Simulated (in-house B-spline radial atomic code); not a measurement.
Ionisation energies with and without relativity, with size and susceptibility from the Dirac run. Dirac energy differences include first-order Breit, QED and recoil terms. NIST's values go from ground level to ground level; the uncertainty of those that are theory runs from under 0.1 % in few-electron ions to several per cent in heavy many-electron ones. Computed with a B-spline radial code for spherical atoms: non-relativistic Hartree-Fock and Dirac-Hartree-Fock, averages of the configuration (point nuclei without relativity, finite nuclei with it).

```tsv
ion	configuration	configuration after	ionisation non-relativistic (eV)	ionisation Dirac Breit and QED (eV)	tabulated value (eV)	tabulated kind	radius at density 0.001 (bohr)	diamagnetic susceptibility (10⁻⁶ cm³/mol)
Au2+	[Xe] 4f14 5d9	[Xe] 4f14 5d8	33.31	32.09	30	tabulated theory	3.464	-33.095
Hg2+	[Xe] 4f14 5d10	[Xe] 4f14 5d9	35.02	33.74	34.49	measured	3.408	-32.877
Tl2+	[Xe] 4f14 5d10 6s1	[Xe] 4f14 5d10	24.51	28.11	29.852	measured	3.627	-34.868
Pb2+	[Xe] 4f14 5d10 6s2	[Xe] 4f14 5d10 6s1	26.10	29.78	31.9373	measured	3.728	-36.468
Bi2+	[Xe] 4f14 5d10 6s2 6p1	[Xe] 4f14 5d10 6s2	22.59	23.09	25.57075	measured	3.966	-39.587
Po2+	[Xe] 4f14 5d10 6s2 6p2	[Xe] 4f14 5d10 6s2 6p1	24.52	25.07	27.3	semi-empirical	4.05	-41.819
At2+	[Xe] 4f14 5d10 6s2 6p3	[Xe] 4f14 5d10 6s2 6p2	26.46	27.08	26.58	semi-empirical	4.059	-43.429
Rn2+	[Xe] 4f14 5d10 6s2 6p4	[Xe] 4f14 5d10 6s2 6p3	28.43	29.12	29.4	semi-empirical	4.033	-44.591
Fr2+	[Xe] 4f14 5d10 6s2 6p5	[Xe] 4f14 5d10 6s2 6p4	30.42	31.18	33.5	semi-empirical	3.988	-45.418
Ra2+	[Xe] 4f14 5d10 6s2 6p6	[Xe] 4f14 5d10 6s2 6p5	?	?	?	tabulated theory	?	?
Ac2+	[Rn] 7s1	[Xe] 4f14 5d10 6s2 6p6	15.12	16.60	17.436	semi-empirical	4.602	-54.848
Th2+	[Rn] 5f1 6d1	[Rn] 5f1	17.78	16.61	18.32	semi-empirical	4.167	-50.204
Pa2+	[Rn] 5f2 6d1	[Rn] 5f2	?	?	?	semi-empirical	?	?
U2+	[Rn] 5f4	[Rn] 5f3	?	?	?	measured	?	?
Np2+	[Rn] 5f5	[Rn] 5f4	23.37	17.28	19.7	semi-empirical	3.782	-45.487
```

Fill in the row of Ra2+.

ionisation non-relativistic (eV): 32.43; ionisation Dirac Breit and QED (eV): 33.29; tabulated value (eV): 31; radius at density 0.001 (bohr): 3.934; diamagnetic susceptibility (10⁻⁶ cm³/mol): -45.99.

Fill in the row of Pa2+.

ionisation non-relativistic (eV): 18.06; ionisation Dirac Breit and QED (eV): 16.92; tabulated value (eV): 18.6; radius at density 0.001 (bohr): 4.122; diamagnetic susceptibility (10⁻⁶ cm³/mol): -49.77.

Fill in the row of U2+.

ionisation non-relativistic (eV): 21.99; ionisation Dirac Breit and QED (eV): 16.23; tabulated value (eV): 19.8; radius at density 0.001 (bohr): 3.834; diamagnetic susceptibility (10⁻⁶ cm³/mol): -46.076.

Cost: 60 timed runs behind this took 0.08 to 2.6 s of wall time each (median 0.77 s), on one thread (processor not recorded).
